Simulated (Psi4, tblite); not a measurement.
Interaction energy of CHF3 ··· C4H4S (SMILES FC(F)F and c1ccsc1). Monomers: optimised at B3LYP-D3(BJ) (def2-TZVP), held rigid. Orientation: a higher rigid-body minimum at GFN2-xTB. R is the distance of the centres of mass, along which the second monomer moves.

Geometry at R = 3.41 Å (first 5 atoms: monomer A):
```
14

F      1.2407    -0.3438    -0.2897
C     -0.0047     0.0044     0.0624
F     -0.8534    -0.9211    -0.4053
F     -0.2965     1.1786    -0.5141
H     -0.0861     0.0819     1.1468
C      0.3441    -1.1214    -3.4437
C     -0.6608    -0.1238    -3.5780
C     -0.1382     1.1289    -3.7241
S      1.5797     1.1018    -3.6991
C      1.6064    -0.6036    -3.4909
H      0.1373    -2.1742    -3.3180
H     -1.7214    -0.3286    -3.5665
H     -0.6651     2.0608    -3.8444
H      2.5449    -1.1272    -3.4151
```

- GFN2-xTB (tblite)
- SAPT0/jun-cc-pVDZ, frozen core (Psi4)

Interaction energies in kcal/mol; the last columns give the difference from SAPT0:

| R / Å | GFN2-xTB | SAPT0/jun-cc-pVDZ | GFN2-xTB − SAPT0/jun-cc-pVDZ |
|---|---|---|---|
| 2.80 | 3.11 | 12.23 | -9.12 |
| 2.98 | -0.29 | 5.98 | -6.27 |
| 3.21 | -1.87 | 2.08 | -3.94 |
| 3.41 | -2.12 | 0.58 | -2.70 |
| 3.62 | -1.98 | -0.09 | -1.89 |
| 3.82 | -1.74 | -0.32 | -1.42 |
| 4.13 | -1.32 | -0.35 | -0.97 |
| 4.40 | -1.00 | -0.28 | -0.73 |
| 4.94 | -0.54 | -0.11 | -0.43 |
| 5.63 | -0.23 | -0.01 | -0.23 |
| 6.65 | -0.05 | 0.04 | -0.09 |
| 7.89 | 0.00 | 0.04 | -0.03 |

GFN2-xTB is furthest from SAPT0/jun-cc-pVDZ at 2.80 (-9.12 kcal/mol, below); its mean absolute difference over the points is 2.32 kcal/mol.
